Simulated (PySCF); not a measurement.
CH8ClO2Si3 (doublet state).
Numbering: `[SiH3:1][O:2][CH:3][SiH2:4][O:5][SiH2:6][Cl:7]` (hydrogens: H8, H9, H10 on Si1; H11 on C3; H12, H13 on Si4; H14, H15 on Si6)

Geometry (GFN2-xTB, Å), atoms numbered from 1 in this order:
```xyz
15
CH8ClO2Si3 angstrom
Si     3.188    0.057   -0.020
O      1.900   -0.513    0.796
C      0.589   -0.484    0.581
Si    -0.218    0.221   -0.922
O     -1.822   -0.009   -0.738
Si    -3.293   -0.016   -0.096
Cl    -3.152    0.003    1.903
H      4.237   -0.506    0.815
H      3.168    1.520   -0.042
H      3.190   -0.436   -1.398
H      0.029   -0.944    1.388
H      0.077   -0.490   -2.170
H     -0.021    1.669   -1.073
H     -3.909   -1.262   -0.523
H     -3.967    1.197   -0.533
```

The hyperfine couplings belong to this conformer and change with its torsions.

Level of theory: PySCF 2.14.0, UKS B3LYP, pcH-1 on C Cl H O Si, non-relativistic, mean-field spin-orbit, GIAO. Geometry: GFN2-xTB, one conformer, isolated molecule. The geometry wasn't refined by DFT: couplings that depend on bond lengths, twists or pyramidal angles can differ widely from those at the functional's own minimum. The SCF solution wasn't tested for stability.

The Mulliken spin populations are largest on C3 (+0.86) and O2 (+0.11). C3 is the only atom above +0.15. The angles at C3 add up to 360.0°, so it is planar; its axial dipolar tensor and the negative coupling of its proton fit spin in a p orbital normal to that plane.

(1) McConnell's relation a(H) = Q·ρ ties the coupling of a proton on a planar π carbon to the spin population of that carbon. What Q do the computed values give?

## Answers

(1) 
```
  H   C    ρ(C)  a(H) (G)  a/ρ (G)
H11  C3  +0.864    -19.67    -22.8
```

One proton gives one ratio, Q = -22.8 G, and no test of linearity.

Couplings in gauss use g_iso = 2.0034.

Time and hardware: the PySCF run behind this (15 atoms in its input) needed 2.4 min of wall time on one thread of Arm Neoverse V1, with a peak memory of 1.1 GiB. The host was shared, so the time is rough.
